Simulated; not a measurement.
Reactions of `Cl[SiH2]C=C[Si](Cl)(Cl)Cl`.

Computed with an electronic-structure code on PBE0-D4/def2-TZVP structures; ΔE is electronic, products minus reactants. CCSD(T)/CBS adds triple-zeta CCSD(T) − MP2 to the extrapolated MP2 energy (def2 sets, frozen cores). This one scheme is used for every species, atoms too. Double bonds are as drawn, so ΔE can hold a change between cis and trans. Functionals use def2-TZVPP. B3LYP here is the variant with VWN-RPA as its local correlation; programs differ in this. No spin–orbit coupling; open shells (•) take unrestricted orbitals. Spin–orbit coupling would lower the free atoms: a little for C, Cl, Si. One conformer a species, not always the lowest.

```
                                                                                     reaction  r2SCAN-D4 (kJ/mol)  HF/CBS(def2) (kJ/mol)  B3LYP-D4 (kJ/mol)
                                  `Cl[SiH2]/C=C\[Si](Cl)(Cl)Cl` → 2 C• + 4 Cl• + 4 H• + 2 Si•                4417                   3272               4344
                     `Cl[SiH2]/C=C\[Si](Cl)(Cl)Cl` + H₂O → `O/C=C/[SiH2]Cl` + `Cl[SiH](Cl)Cl`                  34                     16                 44
      `Cl[SiH2]/C=C\[Si](Cl)(Cl)Cl` + `NC[SiH3]` → `NC([SiH3])[SiH2]Cl` + `C=C[Si](Cl)(Cl)Cl`                 -13                    -11                 -9
`Cl[SiH2]/C=C\[Si](Cl)(Cl)Cl` + `O[Si](F)(F)F` → `F[Si](F)(F)O[Si](Cl)(Cl)Cl` + `C=C[SiH2]Cl`                -118                   -156               -119
                              `Cl[SiH2]/C=C\[Si](Cl)(Cl)Cl` → `C=C[Si](Cl)(Cl)Cl` + `[SiH]Cl`                 200                    160                181
            `Cl[SiH2]/C=C\[Si](Cl)(Cl)Cl` + `FB1CO1` → `FB1OC1[SiH2]Cl` + `C=C[Si](Cl)(Cl)Cl`                 -11                    -19                 -6
```

(1) Give the CCSD(T)/CBS values in the same order. (Best estimate.)

Largest T1 diagnostic: 0.014, for `FB1CO1`.

Results:

(1) The program gave: 4387, 53, -12, -118, 186, -9 kJ/mol.

Wall times of runs on species here (3 to 13 atoms): PBE0-D4/def2-TZVPP single point (13 runs), 0.2 to 5.5 s each on 2 to 4 threads, plus one NVIDIA H100 GPU for 2 of the runs; PBE0-D4/def2-TZVP vibrational analysis (9 runs), 0.8 s to 2.8 min each on 2 to 4 threads, plus one NVIDIA H100 GPU for one of the runs. They ran on various Arm Neoverse and Intel Xeon processors (where recorded). Some hosts and some GPUs were shared, and the program was a development build.
